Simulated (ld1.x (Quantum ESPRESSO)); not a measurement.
Pseudopotential generation for einsteinium: PAW, LDA (PZ), scalar-relativistic.

- Element: einsteinium
- Generator: ld1.x (Quantum ESPRESSO) 7.5
- Type: PAW
- Functional: LDA (PZ)
- Relativity: scalar-relativistic
- Frozen core: [Xe] 4f14 5d10
- Valence charge: 21
- Reference configuration: 5f11 6s2 6p6 6d0 7s2 7p0
- Partial waves: 6s (bound): rcut 2.10, rcutus 2.86 bohr; 7s (bound): rcut 2.10, rcutus 2.86 bohr; 6p (bound): rcut 2.98, rcutus 3.76 bohr; 7p (bound, empty): rcut 2.98, rcutus 3.76 bohr; 6d (bound, empty): rcut 4.84, rcutus 5.08 bohr; 6d channel at 0.5 Ry: rcut 4.84, rcutus 5.08 bohr; 5f (bound): rcut 1.52, rcutus 1.98 bohr; 5f channel at 0.45 Ry: rcut 1.52, rcutus 1.98 bohr
- Local potential: all-electron potential smoothed inside 3.30 bohr (lloc = -2)
- Core correction: a·sin(br)/r model core inside 1.15 bohr
- Augmentation charge: BESSEL, radius 1.46 bohr

All-electron outer shells of the reference configuration (LDA (PZ), scalar-relativistic, ld1.x):

| shell | level (eV) | outermost node (bohr) | outermost maximum (bohr) |
| --- | --- | --- | --- |
| 5p | -272.09 | 0.36 | 0.62 |
| 5d | -131.49 | 0.38 | 0.69 |
| 6s | -58.44 | 0.67 | 1.15 |
| 6p | -24.74 | 0.77 | 1.43 |
| 5f | -4.69 | 0.38 | 0.84 |
| 7s | -4.22 | 1.53 | 3.21 |
| 7p | -0.91 | 2.02 | 4.98 |
| 6d | -0.81 | 0.93 | 2.41 |

(1) Estimate the cutoffs (Ry, on a coarse ladder) from which the occupation-weighted sum of valence levels, in a spherical-Bessel basis at the reference potential, stays within 10 and 1 mRy of its value at 400 Ry.

(2) What does a ghost test show?

(3) Is the overlap operator S = 1 + Σ q|β⟩⟨β| positive definite (Bessel basis up to 400 Ry)?

(4) Which valence shell sets the plane-wave cutoff?

Results:

(1) 40 Ry and 60 Ry.

(2) No extra level below or beside the all-electron valence levels (s, p, d, f tested).

(3) Yes: its lowest eigenvalue is 0.13 (s channel).

(4) 5f: its level needs 35 Ry to come within 1 mRy, against 15 Ry for 7s.

Test run stopped at test 1 of 9 (negative rho).

Run time: the run behind this took 2.6 s (wall time) on one thread (processor not recorded).
